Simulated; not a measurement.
Reactions of `CO[B](C)[AlH2]`.

Computed with an electronic-structure code on PBE0-D4/def2-TZVP structures; ΔE is electronic, products minus reactants. CBS: MP2 limit from def2 TZ/QZ plus the TZ coupled-cluster correction, frozen cores. This one scheme is used for every species. Functionals use def2-TZVPP. B3LYP here is the variant with VWN-RPA as its local correlation; programs differ in this. One conformer a species, not always the lowest. Close contacts that the SMILES don't draw, and that count in the energies: Al···F 2.01 Å in `FC[SiH2][NH][AlH2]`; Al···F 2.08 Å in `C=C(F)[SiH2][O][AlH2]`.

| reaction | B3LYP-D4 (eV) | CCSD(T)/CBS(def2) (eV) |
| --- | --- | --- |
| `CO[B](C)[AlH2]` + `CCO` → `CC[O][AlH2]` + `CBOC` | -1.97 | -1.94 |
| `CO[B](C)[AlH2]` + `O[SiH2]S` → `[AlH2][O][SiH2]S` + `CBOC` | -2.20 | -2.19 |
| `CO[B](C)[AlH2]` + `C=C=N` → `C=C=[N][AlH2]` + `CBOC` | -1.80 | -1.76 |
| `CO[B](C)[AlH2]` + `N[SiH2]CF` → `FC[SiH2][NH][AlH2]` + `CBOC` | -1.80 | -1.88 |
| `CO[B](C)[AlH2]` + `O=CN[SiH3]` → `O=C[N]([AlH2])[SiH3]` + `CBOC` | -1.42 | -1.47 |
| `CO[B](C)[AlH2]` + `C=C(F)[SiH2]O` → `C=C(F)[SiH2][O][AlH2]` + `CBOC` | -2.37 | -2.43 |

Largest T1 diagnostic: 0.015, for `O=C[N]([AlH2])[SiH3]`.

Wall-clock times of runs on species here (6 to 13 atoms): PBE0-D4/def2-TZVPP single point (14 runs), 0.6 to 4.7 s each; CCSD(T)/def2-TZVPP single point (14 runs), 4.2 s to 6.3 min each. They ran on 2 to 4 threads of various AMD EPYC and Arm Neoverse processors (where recorded). Some hosts were shared with other jobs. The program was a development build.
